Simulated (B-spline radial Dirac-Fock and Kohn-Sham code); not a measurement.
L-shell conversion coefficients of Md against transition energy

These are calculated numbers from an atomic code on a B-spline grid; the model is a Dirac-Hartree-Slater potential of the neutral atom with a Latter tail (no hole, which puts coefficients of high multipoles low close above an edge), finite nucleus with surface currents. Subshells within 1 keV of threshold and pair formation are left out.

```
energy (keV)        E1       E3       E4       M1       M3        M5
        49.7     0.722    22700   365000     68.9   141000  7.70e+07
          50     0.711    22000   353000     67.7   136000  7.35e+07
         100     0.121      473     5810     8.92     2120    378000
         103     0.113      403     4860     8.18     1790    303000
         133    0.0592      102     1060     3.91      430     45900
         154    0.0411     47.1      445     2.57      196     15900
         200    0.0218     12.3     97.6     1.22     51.2      2550
         304   0.00831     1.59     9.56    0.375     7.00       163
         388   0.00490    0.522     2.68    0.190     2.41      36.9
         496   0.00296    0.184    0.801   0.0965    0.884      9.15
         500   0.00292    0.178    0.771   0.0944    0.857      8.76
         519   0.00271    0.153    0.647   0.0852    0.740      7.16
         740   0.00138   0.0401    0.135   0.0323    0.198      1.18
         959  0.000869   0.0169   0.0487   0.0159   0.0818     0.363
        1000  0.000807   0.0148   0.0417   0.0142   0.0713     0.303
        1110  0.000674   0.0108   0.0287   0.0107   0.0510     0.196
        1290  0.000521  0.00700   0.0172  0.00706   0.0319     0.108
        1950  0.000261  0.00239  0.00494  0.00224  0.00957    0.0244
        2000  0.000251  0.00225  0.00461  0.00209  0.00892    0.0225
        2060  0.000239  0.00210  0.00425  0.00192  0.00822    0.0204
```

Q: How fast do they fall between 1950 and 2060 keV?

A: As powers of the energy: E1 E^-1.65, E3 E^-2.41, E4 E^-2.76, M1 E^-2.81, M3 E^-2.77, M5 E^-3.30.
